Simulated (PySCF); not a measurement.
## Vertical excitation energies

C₄H₅N₃Si.
Bonds: C1–C2 (triple), C2–C3, C3–N4 (aromatic), N4–N5 (aromatic), N5–N6 (aromatic), N6–C7 (aromatic), C7–Si8, C3–C7 (aromatic). Hydrogens: H9 on C1; H10 on N5; H11, H12, H13 on Si8.

Level of theory: PySCF, TDDFT PBE0/def2-SVPD, vertical, gas phase, core orbitals frozen in the response. Geometry: GFN2-xTB; no solvent, vibrations or thermal averaging.

Question: Predict the UV-vis stick spectrum at this level.

Answer: 

```json
{"state": "S1", "E (eV)": "5.70", "λ (nm)": "217.4", "ν̃ (cm⁻¹)": "45990", "f": "0.187", "symmetry": "A′", "main configurations (H = HOMO, L = LUMO)": "H→L (86%)"}
{"state": "S2", "E (eV)": "5.72", "λ (nm)": "216.9", "ν̃ (cm⁻¹)": "46110", "f": "0.0003", "symmetry": "–", "main configurations (H = HOMO, L = LUMO)": "H-1→L (89%)"}
{"state": "S3", "E (eV)": "6.06", "λ (nm)": "204.5", "ν̃ (cm⁻¹)": "48890", "f": "0.055", "symmetry": "A′", "main configurations (H = HOMO, L = LUMO)": "H→L+1 (84%), H-2→L (10%)"}
{"state": "S4", "E (eV)": "6.15", "λ (nm)": "201.6", "ν̃ (cm⁻¹)": "49610", "f": "0.0001", "symmetry": "–", "main configurations (H = HOMO, L = LUMO)": "H-3→L (79%), H-1→L+1 (9%), H-3→L+1 (8%)"}
{"state": "S5", "E (eV)": "6.23", "λ (nm)": "199.0", "ν̃ (cm⁻¹)": "50240", "f": "0.0002", "symmetry": "–", "main configurations (H = HOMO, L = LUMO)": "H→L+2 (74%), H→L+4 (10%)"}
{"state": "S6", "E (eV)": "6.55", "λ (nm)": "189.2", "ν̃ (cm⁻¹)": "52860", "f": "0.0079", "symmetry": "A″", "main configurations (H = HOMO, L = LUMO)": "H-1→L+1 (66%), H-3→L (13%), H-4→L (9%)"}
{"state": "S7", "E (eV)": "6.95", "λ (nm)": "178.5", "ν̃ (cm⁻¹)": "56020", "f": "0.124", "symmetry": "A′", "main configurations (H = HOMO, L = LUMO)": "H-2→L (74%), H→L+1 (12%)"}
{"state": "S8", "E (eV)": "7.00", "λ (nm)": "177.1", "ν̃ (cm⁻¹)": "56460", "f": "0.0070", "symmetry": "A″", "main configurations (H = HOMO, L = LUMO)": "H→L+3 (88%), H→L+2 (8%)"}
```

Triplets, Tamm–Dancoff:

```csv
state,E (eV),λ (nm),"main configurations (H = HOMO, L = LUMO)"
T1,4.06,305.4,H→L (87%)
T2,4.94,250.8,"H→L+1 (50%), H-2→L+1 (20%), H-2→L (17%)"
T3,5.21,238.1,"H-2→L (31%), H→L+1 (31%), H-2→L+1 (17%)"
```

The lowest singlet lies at 5.70 eV (217 nm, ultraviolet) and is strong; its leading configuration is HOMO→LUMO (86%). The lowest level is also the most intense of those listed (f = 0.187). Löwdin shares by element: HOMO carbon 58% or more, nitrogen 14% or more (atoms not listed hold the other 27%); LUMO nitrogen 43% or more, carbon 29% or more (atoms not listed hold the other 28%). The listed states span 1.30 eV, and the widest gap between neighbours is 0.39 eV (S6 to S7). Of the 8 states listed, 3 reach f = 0.01 and 3 stay under 0.0005. The oscillator strengths of these states sum to 0.381; summed over the whole spectrum of an exact calculation they would give the number of electrons, 64 (Thomas–Reiche–Kuhn). Symmetry labels in Cs follow from the direction of the transition dipole and are given only for states with f of 0.002 or more. The window holds the lowest 8 singlets.

Hardware: one thread of an Arm Neoverse V1, no GPU, shared host. Cost: 40 s wall, 0.84 GiB resident at most.
